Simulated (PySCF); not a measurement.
**[Ce(mal)]2+ at several levels of theory**

Computed with PySCF 2.14.0 (density fitting, no spin-orbit coupling) at the geometry relaxed with PBE0:

```xyz
9
[Ce(mal)]2+ (singlet in the valence; each metal's 4f electrons, 1 of them, lie in its core potential, out of spins and levels)
Ce    0.0000    0.0000   -0.6456
O     1.3126    0.0000    1.0631
O    -1.3126    0.0000    1.0631
C     1.2193    0.0000    2.3592
C    -1.2193    0.0000    2.3592
C     0.0000    0.0000    3.0328
H     2.1733    0.0000    2.9090
H    -2.1733    0.0000    2.9090
H     0.0000    0.0000    4.1251
```

```
 level                                                              basis    state  HOMO (eV)  gap (eV)  charge on Ce1 (e)  population of f-type functions on Ce1 (polarisation alone where 4f lies in the core)  dipole about the centre of mass (D)  largest force component (eV/Å)
  PBE0      Ce lcecp-1-SVP with ECP47, O def2-SVP, C def2-SVP, H def2-SVP  singlet     -16.59      4.43               1.92                                                                                  0.06                                 1.49                            0.02
revPBE                                                           the same  singlet     -15.63      2.65               1.81                                                                                  0.06                                 0.94                            0.72
  PBE0  Ce lcecp-1-TZVP with ECP47, O def2-TZVP, C def2-TZVP, H def2-TZVP  singlet     -16.48      4.44               2.02                                                                                  0.08                                 1.48                            0.57
```

In the lcecp rows the 4f levels are missing from HOMO and gap, and the state counts the valence alone.

Charges are Mulliken's, which hang on the basis. The relaxation used the grid (50, 194), these runs (75, 302) or, all-electron (x2c bases, spin-free X2C Hamiltonian), (99, 590).

Problem. What does M06-L with Ce lcecp-1-SVP with ECP47, O def2-SVP, C def2-SVP, H def2-SVP give here?

Solution. state singlet, HOMO (eV) -15.66, gap (eV) 3.01, charge on Ce1 (e) 1.98, population of f-type functions on Ce1 (polarisation alone where 4f lies in the core) 0.06, dipole about the centre of mass (D) 1.76, largest force component (eV/Å) 0.72. Time: 10 s on 2 threads of Arm Neoverse V2 (shared host), from an already converged density.

In the first row's basis the gap widens with exact exchange: 2.7 to 3.0 eV for revPBE, M06-L (none); 4.4 eV for PBE0 (a fixed share).

An lcecp potential fixes the number of 4f electrons, so in runs with it no electron can move into or out of that shell.
